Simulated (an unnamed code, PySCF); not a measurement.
Ga(H)2(Cl)(MeCN) (C₂H₅ClGaN), SMILES CC#N.[Cl][GaH2] (of its parts, which are bonded in the computed structure), neutral, multiplicity 1. Atoms are numbered in the order given.

```xyz
10

Ga     0.7182     0.9248     0.0000
H      1.4104     1.0865     1.3961
H      1.4104     1.0865    -1.3961
Cl    -1.4197     1.4473     0.0000
C     -0.4153    -3.6549     0.0000
C      0.0448    -2.2839     0.0000
N      0.3989    -1.1883     0.0000
H     -1.5147    -3.6707     0.0000
H     -0.0465    -4.1732    -0.8964
H     -0.0465    -4.1732     0.8964
```

Coordinates come from a PBE0-D3(BJ)/def2-SVP optimisation. The structure was generated by enumeration; whether it is a known compound was not checked.

Two levels are set side by side: PBE-D3(BJ)/def2-SVP (unnamed code) and PBE0-D3(BJ)/def2-SVP (unnamed code). Each level has its own optimised geometry; the coordinates shown are those of the second. Frequencies come from the Hessian of PySCF at each geometry. Differences are taken from unrounded values.

```json
[
 {"quantity": "mean bond length (Å)", "PBE0-D3(BJ)": "1.485"},
 {"quantity": "bond Ga1–Cl4 (Å)", "PBE0-D3(BJ)": "2.201"},
 {"quantity": "bond Ga1–N7 (Å)", "PBE0-D3(BJ)": "2.137"},
 {"quantity": "bond C5–C6 (Å)", "PBE0-D3(BJ)": "1.446"},
 {"quantity": "bond C6–N7 (Å)", "PBE0-D3(BJ)": "1.151"},
 {"quantity": "bond Ga1–H2 (Å)", "PBE0-D3(BJ)": "1.567"},
 {"quantity": "bond Ga1–H3 (Å)", "PBE0-D3(BJ)": "1.567"},
 {"quantity": "bond C5–H8 (Å)", "PBE0-D3(BJ)": "1.100"},
 {"quantity": "bond C5–H9 (Å)", "PBE0-D3(BJ)": "1.099"},
 {"quantity": "bond C5–H10 (Å)", "PBE0-D3(BJ)": "1.099"},
 {"quantity": "highest harmonic wavenumber (cm⁻¹)", "PBE0-D3(BJ)": "3188"},
 {"quantity": "mean harmonic wavenumber (cm⁻¹)", "PBE0-D3(BJ)": "1138"},
 {"quantity": "zero-point energy (kcal/mol)", "PBE0-D3(BJ)": "39.04"}
]
```

Problem. What does PBE-D3(BJ) give, and how far is it from PBE0-D3(BJ)? (Estimate from the structure and the level; the computed values follow.)

Solution. 
```tsv
quantity	PBE-D3(BJ)	PBE-D3(BJ) minus PBE0-D3(BJ)
mean bond length (Å)	1.495	0.010
bond Ga1–Cl4 (Å)	2.215	0.015
bond Ga1–N7 (Å)	2.151	0.013
bond C5–C6 (Å)	1.450	0.004
bond C6–N7 (Å)	1.165	0.014
bond Ga1–H2 (Å)	1.576	0.010
bond Ga1–H3 (Å)	1.576	0.010
bond C5–H8 (Å)	1.108	0.009
bond C5–H9 (Å)	1.108	0.009
bond C5–H10 (Å)	1.108	0.009
highest harmonic wavenumber (cm⁻¹)	3089	-99
mean harmonic wavenumber (cm⁻¹)	1098	-40
zero-point energy (kcal/mol)	37.66	-1.39
```

GGA bonds tend to be longer and softer than those of functionals with exact exchange. Differences between two approximate levels are no errors against the true value.
